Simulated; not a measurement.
Reactions of CH$_{4}$BrClSi, SMILES `C[SiH](Cl)Br`.

Gas-phase electronic energies from the program, PBE0-D4/def2-TZVP geometries. CBS: MP2 limit from def2 TZ/QZ plus the TZ coupled-cluster correction, frozen cores. This one scheme is used for every species. Functionals use def2-TZVPP. def2 core potentials past Kr. For Br, Sn outer-core shells are correlated without core-valence functions, which leaves a few kJ/mol of doubt a bond. Scalar relativity is left out up to krypton. Each species was taken in one conformer, which may not be the lowest.

```csv
reaction,CCSD(T)/CBS(def2) (kJ/mol)
`C[SiH](Cl)Br` + `NBO` → `CNBO` + `Cl[SiH2]Br`,?
`C[SiH](Cl)Br` + `CC(C)CS` → `CC(C)(C)CS` + `Cl[SiH2]Br`,47
`C[SiH](Cl)Br` + `N=C=O` → `C[SiH](Cl)N=C=O` + HBr,0
`C[SiH](Cl)Br` + `C[O][SnH2][NH2]` → `Cl[SiH2]Br` + `C[NH][SnH2][O]C`,100
`C[SiH](Cl)Br` + NH₃ → `C[SiH](N)Cl` + HBr,37
```

Fill in the missing values. (An estimate is asked.)

The calculation gave: `C[SiH](Cl)Br` + `NBO` → `CNBO` + `Cl[SiH2]Br`: +92.7 kJ/mol.

Largest T1 diagnostic: 0.018, for `N=C=O`.

Wall times of runs on species here: PBE0-D4/def2-TZVP vibrational analysis (10 runs), 3.5 s to 2.9 min each. They ran on 2 to 4 threads of various AMD EPYC, Arm Neoverse and Intel Xeon processors (where recorded), plus one NVIDIA H100 GPU for one of the runs. Some shared hosts and GPUs; development build.
